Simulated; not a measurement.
Someone proposes this structure and relaxes it. [ZnH2]+, multiplicity 2; pre-relaxed with PBE0/def2-TZVP. The geometry shown is the pre-relaxed one.

```xyz
3

Zn     0.0029     0.0004    -0.0029
H      0.3034    -1.6250     0.1070
H     -0.3063     1.6245    -0.1039
```
Charge +1, spin multiplicity 2.

Where does a relaxation with frozen-core CCSD(T)/def2-TZVP, unrestricted take it?

After 6 energy evaluations the energy has fallen by 0.01 kcal/mol and the intended bonds are there, in a shape that is linear. The end point (D∞h): saddle of order 2, 129i, 128i cm⁻¹. The lowest imaginary mode moves mainly H2, H3. The symmetry of the start probably held the run here.
Displaced along the imaginary mode, the structure relaxes by a further 0.10 kcal/mol and now the bonds are those of the previous point, in a shape that is bent, 152° (now against before: sorted bond angles differing by up to 27°). The end point (C2v): minimum.

Final geometry:
```xyz
3

Zn     0.1088     0.0256     0.0809
H      0.1066    -1.6265    -0.0767
H     -0.4861     1.5320    -0.2818
```

No other multiplicity that converged ends lower. <S²> of the reference determinant is 0.91 against 0.75 for a pure state. Frozen core orbitals: 5, fewer than the noble-gas cores hold. Bonds are judged by distance (1.2 times the sum of covalent radii, 1.32 for bridging hydrogen, 1.5 where pieces are held stiffly; atoms across a flat four-ring of two O, N, S or halogen bridges, and doubly bridged s-block atoms, are not joined).
